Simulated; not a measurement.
## Abstraction of Cl: C2H2Cl2Si + GeH(CH3)2 → C2H2ClSi + GeH(CH3)2Cl

Species: C2H2Cl2Si `C#C[SiH](Cl)Cl`, singlet; GeH(CH3)2, doublet; C2H2ClSi `C#C[SiH]Cl`, doublet; GeH(CH3)2Cl, singlet. A radical takes Cl: the energy is the difference in strength between the Si–Cl bond broken and the Ge–Cl bond made.

Shapes, held fixed at every level: PBE0-D4/def2-TZVP. Programs: an electronic-structure code. The zero-point and thermal change to 298 K, harmonic and unscaled (PBE0-D4/def2-TZVP), is -0.2 kJ/mol.

```json
{"level": "MP2/def2-SVP", "kind": "perturbation theory", "ΔH(298 K) (kJ/mol)": "+43.6", "less CCSD(T)/def2-TZVPP": "+17.3"}
{"level": "MP2/def2-TZVPP", "kind": "perturbation theory", "ΔH(298 K) (kJ/mol)": "+42.8", "less CCSD(T)/def2-TZVPP": "+16.5"}
{"level": "HF/def2-SVP", "kind": "Hartree–Fock", "ΔH(298 K) (kJ/mol)": "+19.3", "less CCSD(T)/def2-TZVPP": "-7.0"}
{"level": "SPW92/def2-TZVPP", "kind": "LDA", "ΔH(298 K) (kJ/mol)": "+20.0", "less CCSD(T)/def2-TZVPP": "-6.3"}
{"level": "wB97M-V/def2-TZVPP", "kind": "range-separated hybrid", "ΔH(298 K) (kJ/mol)": "+35.5", "less CCSD(T)/def2-TZVPP": "+9.2"}
{"level": "CCSD/def2-SVP", "kind": "coupled cluster or CI", "ΔH(298 K) (kJ/mol)": "+27.0", "less CCSD(T)/def2-TZVPP": "+0.7"}
{"level": "CCSD/def2-TZVPP", "kind": "coupled cluster or CI", "ΔH(298 K) (kJ/mol)": "+26.2", "less CCSD(T)/def2-TZVPP": "-0.1"}
{"level": "CCSD(T)/def2-TZVPP", "kind": "coupled cluster or CI", "ΔH(298 K) (kJ/mol)": "+26.3", "less CCSD(T)/def2-TZVPP": "0.0"}
```

The highest level, CCSD(T)/def2-TZVPP, gives ΔH(298 K) = +26.3 kJ/mol; the levels span +19.3 to +43.6. The column of differences is taken from that level and isn't an error. No measured value is set beside it here. Spin contamination: C2H2ClSi (⟨S²⟩ up to 0.83). Open shells run unrestricted. Relativity is left out for Ge. Outer-core shells of Ge are correlated, in sets that cover them unevenly.

Cost: 20 timed runs behind this (inputs of 6 to 11 atoms) took 1.2 s to 4.8 min of wall time each (median 20 s), on 2 to 4 threads of Arm Neoverse V1 or Arm Neoverse V2 (where recorded). Among them: CCSD(T)/def2-SVP single point (4 runs), 6.5 to 12 s each; wB97M-V/def2-TZVPP single point (4 runs), 11 to 28 s each; PBE0-D4/def2-TZVP vibrational analysis (4 runs), 1.7 to 4.8 min each; CCSD(T)/def2-TZVPP single point (4 runs), 2.7 to 4.5 min each. Each time covers all that its run computed. Some hosts were shared, and the program was a development build.
